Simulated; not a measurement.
A set of 12 reactions (hydrogenolysis), with CCSD(T)/CBS values in kJ/mol:

```
                                                    reaction      ΔE
     `[OH][SnH2][CH2][SiH3]` + H₂ → `[OH][SnH3]` + `C[SiH3]`   -17.6
  `[F][Al]([SH])[O][SiH3]` + H₂ → SiH₄ + `[OH][Al]([F])[SH]`    89.4
                   `C#CSS[SiH2]C` + H₂ → `C#C` + `C[SiH2]SS`   -53.8
                              `C#CCCS` + H₂ → `C#CC` + CH₃SH   -55.1
                               `CCOCCF` + H₂ → `CCOC` + `CF`   -39.8
                               `N#CCCO` + H₂ → `CCO` + `C#N`   -30.5
`[CH3][AlH][CH2][GaH2]` + H₂ → `[CH3][AlH2]` + `[CH3][GaH2]`    10.5
                           `NC([SiH3])S` + H₂ → `NCS` + SiH₄   -24.1
              `C/C=C\[NH][AlH2]` + H₂ → `[AlH3]` + `C/C=C/N`    91.6
                  `FC[S][AlH][F]` + H₂ → `[F][AlH2]` + `FCS`   112.9
 `[OH][AlH][CH2]N[SiH3]` + H₂ → `[CH3][AlH][OH]` + `N[SiH3]`  -115.4
                        `N[SiH2]CCl` + H₂ → `C[SiH2]N` + HCl   -89.5
```

Calculated with an electronic-structure code (gas phase, PBE0-D4/def2-TZVP geometries, no zero-point term in ΔE). CBS: MP2 limit from def2 TZ/QZ plus the TZ coupled-cluster correction, frozen cores. This one scheme is used for every species. Double bonds are as drawn, so ΔE can hold a change between cis and trans. DFT in def2-TZVPP. B3LYP here is the variant with VWN-RPA as its local correlation; programs differ in this. def2 core potentials past Kr. For Ga, Sn outer-core shells are correlated without core-valence functions, which leaves a few kJ/mol of doubt a bond. Scalar relativity is left out up to krypton. One conformer a species, not always the lowest. Close contacts that the SMILES don't draw, and that count in the energies: Al···F 1.96 Å in `FC[S][AlH][F]`.

Q: Give the mean, mean absolute and largest difference (level minus CCSD(T)/CBS, kJ/mol) for: r2SCAN-D4, PBE0-D4, B3LYP-D4, ωB97X-V, B2PLYP, r2SCAN, HF/def2-TZVPP, SCS-MP2/def2-TZVPP, CCSD/def2-TZVPP, CCSD(T)/def2-TZVPP, MP2/def2-QZVPP, SCS-MP2/def2-QZVPP, HF/CBS(def2), CCSD/CBS(def2). (An estimate is asked.)

A: The calculation gave: 
```
             level   mean  mean absolute  largest
         r2SCAN-D4    1.7            4.2     15.1
           PBE0-D4   -2.3            5.9    -11.5
          B3LYP-D4   -2.2            5.0    -12.0
           ωB97X-V   -3.9            4.9    -13.4
            B2PLYP   -6.8            7.2    -15.9
            r2SCAN   -0.1            4.0     13.3
     HF/def2-TZVPP  -25.3           25.3    -39.2
SCS-MP2/def2-TZVPP   -1.7            3.1     -5.6
   CCSD/def2-TZVPP   -7.7            7.7    -12.5
CCSD(T)/def2-TZVPP   -2.4            2.4     -6.2
    MP2/def2-QZVPP    5.6            5.6     12.3
SCS-MP2/def2-QZVPP   -0.4            2.3      5.1
      HF/CBS(def2)  -25.0           25.4    -38.7
    CCSD/CBS(def2)   -5.3            5.3     -8.5
```

The largest T1 diagnostic in the set is 0.014, for `C#N` (customary mark 0.02).

CCSD(T)/CBS is a level of theory with its own doubt, and the functionals carry their triple-zeta basis error, so these figures describe this set and don't rank the functionals.

Wall times of runs on species here (2 to 15 atoms): PBE0-D4/def2-TZVPP single point (36 runs), 0.05 to 6 s each on 2 to 8 threads, plus one NVIDIA H100 GPU for one of the runs; r2SCAN-D4/def2-TZVPP single point (36 runs), 0.2 to 9.5 s each on 2 to 8 threads, plus one NVIDIA H100 GPU for one of the runs; wB97X-V/def2-TZVPP single point (36 runs), 0.15 to 15 s each on 2 to 8 threads, plus one NVIDIA H100 GPU for one of the runs; PBE0-D4/def2-TZVP relaxation (36 runs), 0.15 to 94 s each on 2 to 8 threads, plus one NVIDIA H100 GPU for 2 of the runs; MP2/def2-QZVPP single point (22 runs), 6.5 to 48 s each on 2 to 8 threads, plus one NVIDIA H100 GPU for 2 of the runs; PBE0-D4/def2-TZVP vibrational analysis (31 runs), 0.15 s to 5.2 min each on 2 to 8 threads, plus one NVIDIA H100 GPU for one of the runs. They ran on various AMD EPYC, Arm Neoverse and Intel Xeon processors (where recorded). Some hosts and some GPUs were shared, and the program was a development build.
